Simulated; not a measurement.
Cl2Mg (SMILES [Cl][Mg][Cl]), singlet, geometry from GFN2-xTB (such geometries of metal compounds can be far from the true shape), atoms displaced at random by about 0.05 Å a coordinate.

Input for the program:
Input:
```yaml
crystal:
  periodic: [false, false, false]
  atoms:
    - {symbol: Mg, position_ang: [0.19300065, 0.24077696, 0.30778465]}
    - {symbol: Cl, position_ang: [1.45571859, 0.26286086, -1.47196851]}
    - {symbol: Cl, position_ang: [-1.49501372, -0.49905159, 1.31105891]}
basis:
  gaussian:
    orbitals: 6-31G
hamiltonian:
  xc: hf
relax: {}
```

### Question
Predict the number of basis functions from HF/6-31G.

### Answer
39

### Question
Estimate the Mulliken (on the basis functions themselves) charges in atom order that HF/6-31G returns for this input.

### Answer
Mg1 1.09, Cl2 -0.55, Cl3 -0.55

### Question
Predict the total energy at the end of the optimisation from HF/6-31G.

### Answer
-1118.6861 Eh
